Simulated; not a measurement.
Neutral uranium, 92 electrons, occupied as [Rn] 5f3 6d1 7s2. All-electron calculation, scalar-relativistic Kohn-Sham, HCTH/407, spin-unpolarised, spherical densities, point nucleus. Program: a radial shooting solver on a logarithmic mesh with Libxc functionals.

Unscreened Slater integrals over Kohn-Sham orbitals (hartree).

integral      value
F0(6d,6d)   0.27864
F2(6d,6d)   0.13991
F4(6d,6d)  0.090690
F0(6d,5f)   0.35373
F2(6d,5f)   0.11463
F4(6d,5f)  0.061618
G1(6d,5f)  0.077592
G3(6d,5f)  0.054337
G5(6d,5f)  0.039917
F0(6d,7s)   0.24067
G2(6d,7s)  0.095500
F0(6d,6p)   0.34377
F2(6d,6p)   0.14821
G1(6d,6p)   0.15208
G3(6d,6p)  0.094610
F0(5f,5f)   0.62835
F2(5f,5f)   0.30500
F4(5f,5f)   0.19642
F6(5f,5f)   0.14319
F0(5f,7s)   0.27839
G3(5f,7s)  0.019538
F0(5f,6p)   0.54030
F2(5f,6p)   0.24950
G2(5f,6p)   0.18168
G4(5f,6p)   0.13104
F0(7s,7s)   0.21985
F0(7s,6p)   0.27302
G1(7s,6p)  0.024875
F0(6p,6p)   0.49695
F2(6p,6p)   0.27135

Derived for the open shells (J is the average intra-shell exchange parameter used in DFT+U). 5f: F4/F2 = 0.644, F6/F2 = 0.469, J = (286 F2 + 195 F4 + 250 F6)/6435 = 0.02507 hartree. 6d: Racah B = F2/49 - 5 F4/441 = 0.001827 hartree, C = 35 F4/441 = 0.007198 hartree, C/B = 3.94, F4/F2 = 0.648, J = (F2 + F4)/14 = 0.01647 hartree.

Time and hardware: the run behind this took 0.27 s (wall time) on one thread (processor not recorded).
